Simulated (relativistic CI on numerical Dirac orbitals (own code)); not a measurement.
# Electric-dipole lines of Bh LXXXII

These numbers are calculated, not measured: Dirac-Coulomb-Breit CI, separate exchange-only KLI orbitals for each configuration, QED by a radiative potential, unscaled Slater integrals (own radial code, finite nucleus).

CI space (outside the closed core [Ne]): 3s2.3p6.3d8, 3s2.3p5.3d9, 3s2.3p4.3d10, 3s.3p6.3d9, 3p6.3d10, 3s.3p5.3d10, 3s2.3p6.3d7.4s, 3s2.3p6.3d7.4p, 3s2.3p4.3d9.4s, 3s2.3p6.3d7.4d, 3s2.3p5.3d8.4s, 3s2.3p6.3d7.4f, 3s2.3p4.3d9.4p, 3s2.3p6.3d6.4s2, 3s2.3p5.3d8.4p, 3s2.3p4.3d9.4d, 3s2.3p6.3d6.4s.4p, 3s.3p5.3d9.4s, 3s2.3p5.3d8.4d, 3s2.3p6.3d6.4s.4d, 3s2.3p6.3d7.5s, 3s2.3p6.3d6.4p2, 3s2.3p5.3d7.4s2, 3s2.3p5.3d8.4f, 3s.3p5.3d9.4p, 3s2.3p6.3d7.5p, 3s.3p6.3d8.4s, 3s2.3p6.3d6.4p.4d, 3s2.3p6.3d7.5d, 3s2.3p5.3d7.4s.4p, 3s.3p5.3d9.4d, 3s2.3p6.3d7.5f, 3s2.3p6.3d7.5g, 3p6.3d9.4s, 3s.3p6.3d8.4p, 3s2.3p4.3d8.4s2. Levels of other configurations are missing.

```
λ vac (nm)                      Lower                       Upper   A (s⁻¹)  E lower (eV)  E upper (eV)
   0.22496       3s2.3p6.3d8 3F_4 [1]  3s2.3p6.3d7.4f 3G°_5 [342]  1.26e+15          0.00       5511.27
   0.22535       3s2.3p6.3d8 1D_2 [2]  3s2.3p6.3d7.4f 3D°_3 [343]  1.42e+15         15.57       5517.52
   0.22551       3s2.3p6.3d8 3F_4 [1]  3s2.3p6.3d7.4f 3F°_4 [339]  5.99e+14          0.00       5497.96
   0.22568       3s2.3p6.3d8 3F_4 [1]  3s2.3p6.3d7.4f 3G°_5 [338]  3.30e+14          0.00       5493.92
   0.22598       3s2.3p6.3d8 1D_2 [2]  3s2.3p6.3d7.4f 1D°_2 [341]  5.93e+14         15.57       5502.19
   0.22601       3s2.3p6.3d8 3F_4 [1]  3s2.3p6.3d7.4f 3F°_4 [333]  5.89e+14          0.00       5485.88
   0.22613       3s2.3p6.3d8 1S_0 [3]  3s2.3p6.3d7.4f 3D°_1 [345]  1.20e+15         51.03       5533.88
   0.22639       3s2.3p6.3d8 1D_2 [2]  3s2.3p6.3d7.4f 3D°_2 [336]  3.38e+14         15.57       5492.05
   0.22655       3s2.3p6.3d8 1D_2 [2]  3s2.3p6.3d7.4f 3P°_1 [334]  8.27e+14         15.57       5488.20
   0.22678       3s2.3p6.3d8 3F_4 [1]  3s2.3p6.3d7.4f 3D°_3 [326]  4.45e+14          0.00       5467.27
   0.25946       3s2.3p6.3d8 3F_4 [1]  3s2.3p5.3d8.4s 3F°_4 [102]  5.89e+13          0.00       4778.53
   0.25965       3s2.3p6.3d8 3F_4 [1]  3s2.3p5.3d8.4s 3D°_3 [101]  1.03e+14          0.00       4775.00
   0.25975       3s2.3p6.3d8 1G_4 [6]  3s2.3p6.3d7.4p 3F°_4 [195]  9.49e+13        407.01       5180.20
   0.25976       3s2.3p6.3d8 1D_2 [2]  3s2.3p5.3d8.4s 3D°_3 [109]  1.12e+14         15.57       4788.57
   0.25982       3s2.3p6.3d8 3F_3 [4]  3s2.3p5.3d8.4s 3G°_4 [171]  1.44e+14        385.47       5157.35
   0.26002       3s2.3p6.3d8 3F_4 [1]   3s2.3p5.3d8.4s 3G°_5 [96]  1.44e+14          0.00       4768.25
   0.26009       3s2.3p6.3d8 1D_2 [2]  3s2.3p5.3d8.4s 1D°_2 [105]  1.21e+14         15.57       4782.51
   0.26013       3s2.3p6.3d8 3F_4 [1]   3s2.3p6.3d7.4p 3F°_4 [95]  1.26e+14          0.00       4766.30
   0.28199       3s2.3p6.3d8 3F_4 [1]   3s2.3p6.3d7.4p 3G°_5 [69]  6.69e+13          0.00       4396.74
   0.28279       3s2.3p6.3d8 1G_4 [6]  3s2.3p6.3d7.4p 1G°_4 [112]  8.06e+13        407.01       4791.36
   0.28284       3s2.3p6.3d8 3F_4 [1]   3s2.3p6.3d7.4p 5D°_4 [63]  5.33e+13          0.00       4383.48
   0.44704       3s2.3p6.3d8 3F_2 [8]      3s2.3p5.3d9 3D°_1 [23]  1.18e+14        782.50       3555.95
   0.44865       3s2.3p6.3d8 3F_3 [4]      3s2.3p5.3d9 3F°_3 [21]  3.74e+13        385.47       3148.96
   0.45007     3s2.3p5.3d9 3F°_3 [16]      3s2.3p4.3d10 1D_2 [41]  1.37e+14       1411.17       4165.97
   0.45217       3s2.3p6.3d8 1G_4 [6]      3s2.3p5.3d9 3F°_3 [21]  9.45e+13        407.01       3148.96
   0.45275       3s2.3p6.3d8 3P_2 [5]      3s2.3p5.3d9 3P°_2 [20]  5.22e+13        401.45       3139.91
   0.45650       3s2.3p6.3d8 3F_2 [8]      3s2.3p5.3d9 3F°_2 [22]  6.61e+13        782.50       3498.45
   0.48039     3s2.3p5.3d9 3F°_4 [10]        3s.3p6.3d9 3D_3 [24]  1.01e+14        987.44       3568.36
    1.1659  3s2.3p6.3d7.4p 3F°_4 [34]   3s2.3p5.3d8.4p 3D_3 [158]  3.10e+13       3983.17       5046.54
    1.1901   3s2.3p6.3d7.4s 5F_5 [26]  3s2.3p5.3d8.4s 3F°_4 [127]  1.37e+13       3798.74       4840.54
    1.1949  3s2.3p6.3d7.4p 3G°_5 [35]   3s2.3p6.3d7.4d 3G_5 [154]  1.63e+13       3985.30       5022.91
    1.1958  3s2.3p6.3d7.4p 3D°_2 [37]   3s2.3p6.3d7.4d 3F_3 [157]  2.08e+13       4007.31       5044.10
    1.1991  3s2.3p6.3d7.4p 3F°_3 [39]   3s2.3p6.3d7.4d 3G_4 [161]  2.03e+13       4021.17       5055.14
    1.2039       3s2.3p6.3d8 3F_4 [1]      3s2.3p5.3d9 3D°_3 [12]  9.80e+12          0.00       1029.82
    1.2040  3s2.3p6.3d7.4p 3G°_5 [35]   3s2.3p6.3d7.4d 3H_6 [152]  1.84e+13       3985.30       5015.03
    1.2049  3s2.3p6.3d7.4p 3I°_5 [62]   3s2.3p6.3d7.4d 3K_6 [279]  1.77e+13       4380.65       5409.64
    1.2093  3s2.3p6.3d7.4p 3I°_6 [67]   3s2.3p6.3d7.4d 3K_7 [287]  1.78e+13       4392.24       5417.54
    1.2347       3s2.3p6.3d8 1G_4 [6]      3s2.3p5.3d9 3F°_3 [16]  6.02e+12        407.01       1411.17
    1.2384   3s2.3p6.3d7.4s 5F_5 [26]  3s2.3p5.3d8.4s 5F°_5 [118]  1.39e+13       3798.74       4799.90
    1.2543       3s2.3p6.3d8 1D_2 [2]      3s2.3p5.3d9 1D°_2 [11]  5.31e+12         15.57       1004.08
    1.2735   3s2.3p6.3d7.4s 3D_3 [30]  3s2.3p6.3d7.4p 3F°_4 [121]  1.20e+13       3836.28       4809.89
    1.2758   3s2.3p6.3d7.4s 5F_5 [26]   3s2.3p6.3d7.4p 5G°_6 [97]  1.52e+13       3798.74       4770.56
    1.2797   3s2.3p6.3d7.4s 5F_4 [42]  3s2.3p6.3d7.4p 5G°_5 [170]  1.44e+13       4187.95       5156.83
    1.2821   3s2.3p6.3d7.4s 5F_5 [44]  3s2.3p6.3d7.4p 5G°_6 [176]  1.40e+13       4195.93       5162.99
    1.2845   3s2.3p6.3d7.4s 3H_6 [48]  3s2.3p6.3d7.4p 3I°_7 [188]  1.58e+13       4208.43       5173.65
```

Terms are leading LS components. Brackets give the number of a level in order of energy, since labels repeat. The list gives strong lines, with weight on those to low levels, without lines whose two gauges differ by over a factor of 2.5, among the lowest 400 of 7894 levels, so that lines to higher ones, which can be the strongest, are missing. Levels whose partners in the same complex of configurations lie outside the list can be far off, and so can their lines. Rates are taken at the computed energies, electric ones in the length gauge.

At this charge energies of transitions that change n are usually good to better than 1 %, and those within a shell (Δn = 0) to a few per cent.

LS names give the leading component of a level, which can be under half, so a name can repeat, a term be missing and a line seem to break the LS rules.

The run behind this took 12 s of wall time on one thread (processor not recorded).
